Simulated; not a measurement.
Reactions of `O[SiH](F)[SiH2]F`.

Gas-phase electronic energies from the program, PBE0-D4/def2-TZVP geometries. CBS: MP2 limit from def2 TZ/QZ plus the TZ coupled-cluster correction, frozen cores. This one scheme is used for every species, atoms too. Open shells (•) are unrestricted, without spin–orbit coupling. Spin–orbit coupling would lower the free atoms: a little for F, O, Si. For Se outer-core shells are correlated without core-valence functions, so the limit isn't a true one: a few kJ/mol of doubt a bond, and 10 to 20 or more in all where bonds break to atoms. Scalar relativity is left out up to krypton. One conformer a species, not always the lowest.

```
                                                                  reaction  CCSD/CBS(def2) (kJ/mol)
                                `O[SiH](F)[SiH2]F` → `O[SiH]` + `F[SiH2]F`                      161
       `O[SiH](F)[SiH2]F` + `[AlH2][SH]` → `F[SiH2][S][AlH2]` + `O[SiH2]F`                      -96
 `O[SiH](F)[SiH2]F` + `C=C([SeH])CO` → `C=C([SeH])[SiH2]F` + `OC[SiH](O)F`                      -49
`O[SiH](F)[SiH2]F` + `CO[SiH](C)O` → `C[Si@H](O)O[Si@@H](O)F` + `C[SiH2]F`                     -281
                       `O[SiH](F)[SiH2]F` + CH₄ → `C[SiH](F)[SiH2]F` + H₂O                      105
  `O[SiH](F)[SiH2]F` + `N[Si](O)(O)F` → `O[Si](O)(F)N[SiH2]F` + `O[SiH2]F`                     -104
           `O[SiH](F)[SiH2]F` + `BCB(C)C` → `BC[SiH](O)F` + `CB(C)[SiH2]F`                       -6
     `O[SiH](F)[SiH2]F` + `CCO[SiH2]N` → `C[SiH](F)[SiH2]F` + `N[SiH2]OCO`                      124
                             `O[SiH](F)[SiH2]F` → 2 F• + 4 H• + O• + 2 Si•                     3272
                      `O[SiH](F)[SiH2]F` + HCl → `O[SiH](Cl)[SiH2]F` + H–F                       40
```

Problem. Give the CCSD(T)/CBS values in the same order. (Best estimate.)

Solution. The program gave: 163, -97, -50, -280, 104, -103, -5, 123, 3315, 38 kJ/mol.

Largest T1 diagnostic: 0.016, for `O[SiH]`.

Wall times of runs on species here (2 to 15 atoms): PBE0-D4/def2-TZVP relaxation (25 runs), 0.65 s to 2.4 min each on 2 to 4 threads, plus one NVIDIA H100 GPU for 3 of the runs; PBE0-D4/def2-TZVP vibrational analysis (18 runs), 0.8 s to 3.4 min each on 2 to 4 threads. They ran on various AMD EPYC, Arm Neoverse and Intel Xeon processors (where recorded). Some hosts and some GPUs were shared, and the program was a development build.
